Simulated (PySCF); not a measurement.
# Field gradients at the hydrogen positions

C₅H₁₃O₂P.
SMILES with atom numbers: `[CH3:1][CH2:2][P@H:3](=[O:4])[CH2:5][CH2:6][CH2:7][OH:8]` (hydrogens: H9, H10, H11 on C1; H12, H13 on C2; H14 on P3; H15, H16 on C5; H17, H18 on C6; H19, H20 on C7; H21 on O8)

Geometry (GFN2-xTB, Å), atoms numbered from 1 in this order:
```
atom  x, y, z in Å
C1    -2.7958    0.5893   -0.4662
C2    -2.2258   -0.5717    0.3358
P3    -0.4914   -0.1940    0.8046
O4    -0.3533    1.0577    1.5617
C5     0.5098   -0.2612   -0.7335
C6     1.9689   -0.6299   -0.4677
C7     2.5613    0.1623    0.7073
O8     2.4109    1.5459    0.5714
H9    -3.8609    0.4551   -0.6425
H10   -2.6479    1.5172    0.0835
H11   -2.2954    0.6782   -1.4288
H12   -2.2739   -1.5095   -0.2181
H13   -2.7783   -0.6921    1.2718
H14   -0.1096   -1.3344    1.5175
H15    0.4518    0.7424   -1.1668
H16    0.0689   -0.9686   -1.4367
H17    2.0519   -1.6943   -0.2391
H18    2.5528   -0.4271   -1.3680
H19    2.0997   -0.1907    1.6425
H20    3.6370   -0.0319    0.7645
H21    1.5107    1.7743    0.8473
```

Level: PBE0/pcSseg-1 (PySCF, non-relativistic); Q(2H) = 0.00286 b; rigid geometry, the same for H and D, with no vibrational averaging.

Question: Rank these positions by the coupling χzz of a deuteron there, largest first.
A. H11 (methyl hydrogen)
B. H19 (methylene hydrogen)
C. H21 (hydroxyl hydrogen)
D. H20 (methylene hydrogen)
E. H14 (P–H hydrogen)
F. H18 (methylene hydrogen)

Answer: C (281 kHz), A (210 kHz), F (203 kHz), D (198 kHz), B (188 kHz), E (124 kHz).

Q: Tabulate Vzz, the asymmetry η and χzz = 234.96 MHz × Q × Vzz for every hydrogen position.

A: 
```tsv
atom	bonded to	bond length (Å)	Vzz (au)	η	χzz (kHz)
H9	C1	1.088	0.3150	0.02	212
H10	C1	1.089	0.3051	0.02	205
H11	C1	1.089	0.3121	0.04	210
H12	C2	1.090	0.3096	0.01	208
H13	C2	1.094	0.3015	0.02	203
H14	P3	1.398	0.1844	0.01	124
H15	C5	1.095	0.2977	0.02	200
H16	C5	1.091	0.3101	0.02	208
H17	C6	1.092	0.3039	0.03	204
H18	C6	1.092	0.3026	0.03	203
H19	C7	1.101	0.2798	0.03	188
H20	C7	1.095	0.2943	0.05	198
H21	O8	0.969	0.4181	0.15	281
```

Q: Average by the element that carries the hydrogen.

A: on C: 204 kHz over 11 positions, mean bond length 1.092 Å; on P: 124 kHz over 1 position, mean bond length 1.398 Å; on O: 281 kHz over 1 position, mean bond length 0.969 Å.

Q: How does χzz go with the bond length over the 11 C–H bonds?

A: A straight-line fit has a slope of -16.9 kHz for each 0.01 Å, with a correlation coefficient of -0.96, over lengths from 1.088 to 1.101 Å. The longer bonds have the smaller couplings here.

Q: Give the 2H NMR doublet splittings at H13 for a magnetic field along the z, y and x axes of the gradient: 3χ/2, 3χ(1 + η)/4, 3χ(1 − η)/4.

A: With |χ| = 202.6 kHz and η = 0.022: 304, 155 and 149 kHz, to first order and without motion.

Geometry: GFN2-xTB, one conformer, isolated molecule. GFN2-xTB bond lengths can be off by several hundredths of an ångström, more for odd bonds, and the gradients follow them. The basis is small and wasn't made for field gradients, so the couplings can be 20 % off.

The PBE0/pcSseg-1 NMR shielding run behind this (21 atoms in its input) took 64 s of wall time on one thread of Arm Neoverse N1, with a peak memory of 1 GiB. The host was shared with other jobs.
